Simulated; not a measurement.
`N#[C][SnH]([Cl])[Cl]` and `C[O][SnH]([Cl])[Cl]` differ in one atom or group.

PBE0-D4/def2-TZVP geometries, multiplicity 1. Each molecule was computed in one conformer, which needn't be the lowest.

Elements past krypton have def2 core potentials.

```csv
property,`N#[C][SnH]([Cl])[Cl]`
LUMO energy (PBE0/def2-TZVPP) / eV,-2.15
size of the dipole moment (PBE/def2-TZVPP) / D,3.15
LUMO energy (ωB97M-V/def2-TZVPP) / eV,-0.14
HOMO energy (PBE/def2-TZVPP) / eV,-8.27
HOMO–LUMO gap (B3LYP/def2-TZVPP) / eV,6.98
LUMO energy (B3LYP/def2-TZVPP) / eV,-2.46
```

(1) What does the change do to each property? (An estimate is asked.)

Answers

(1) The program gave:
```tsv
property	`C[O][SnH]([Cl])[Cl]`	shift
LUMO energy (PBE0/def2-TZVPP) / eV	-1.75	0.40
size of the dipole moment (PBE/def2-TZVPP) / D	1.20	-1.95
LUMO energy (ωB97M-V/def2-TZVPP) / eV	0.28	0.42
HOMO energy (PBE/def2-TZVPP) / eV	-6.81	1.46
HOMO–LUMO gap (B3LYP/def2-TZVPP) / eV	6.08	-0.90
LUMO energy (B3LYP/def2-TZVPP) / eV	-2.06	0.40
```

With PBE0 the HOMO rises by 1.33 eV and the LUMO rises by 0.40 eV, so the gap narrows by about 0.93 eV. PBE moves the HOMO by 1.46 eV and ωB97M-V by 1.19 eV. The zero-point energy changes by 88.9 kJ/mol with +9 modes. Dipoles are sizes alone; their direction can turn.

Positive LUMOs are unbound, so they and the gaps depend on the basis.

B3LYP here is the variant with VWN-RPA as its local correlation; programs differ in this.

Wall times of runs on species here (6 to 9 atoms): PBE0-D4/def2-TZVPP single point (2 runs), 3.1 to 4.2 s each; B97M-V/def2-TZVPP single point (2 runs), 7.5 to 13 s each; wB97M-V/def2-TZVPP single point (2 runs), 12 to 15 s each; PBE0-D4/def2-TZVP relaxation (2 runs), 23 to 42 s each; PBE0-D4/def2-TZVP vibrational analysis (2 runs), 1.8 to 3.1 min each. They ran on 4 threads of Arm Neoverse V1. The hosts were shared, and the program was a development build.
